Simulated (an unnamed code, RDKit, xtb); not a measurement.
System: C₆H₁₄, charge 0, multiplicity 1. SMILES: CCC(C)CC

Atoms: C1, C2, C3, C4, C5, C6, H7, H8, H9, H10, H11, H12, H13, H14, H15, H16, H17, H18, H19, H20. Bonds: C1-C2, C1-H7, C1-H8, C1-H9, C2-C3, C2-H10, C2-H11, C3-C4, C3-C5, C3-H12, C4-H13, C4-H14, C4-H15, C5-C6, C5-H16, C5-H17, C6-H18, C6-H19, C6-H20.

Optimised bond lengths (Å) and angles (degrees) at several levels: GFN-FF with xtb; MMFF94 with RDKit; UFF with RDKit; GFN2-xTB with xtb; B3LYP-D3(BJ)/def2-TZVP with the unnamed code.

```tsv
coordinate	GFN-FF	MMFF94	UFF	GFN2-xTB	B3LYP-D3(BJ)/def2-TZVP
C1-C2	1.521	1.522	1.530	1.525	1.527
C1-H7	1.091	1.094	1.109	1.087	1.091
C1-H8	1.093	1.095	1.111	1.088	1.092
C1-H9	1.092	1.094	1.111	1.088	1.093
C2-C3	1.543	1.543	1.548	1.534	1.535
C2-H10	1.097	1.097	1.112	1.093	1.096
C2-H11	1.098	1.097	1.112	1.093	1.094
C3-C4	1.530	1.532	1.540	1.527	1.530
C2-C1-H7	111.7	111.7	111.0	111.4	112.0
C2-C1-H8	111.9	110.0	109.4	110.1	110.9
```
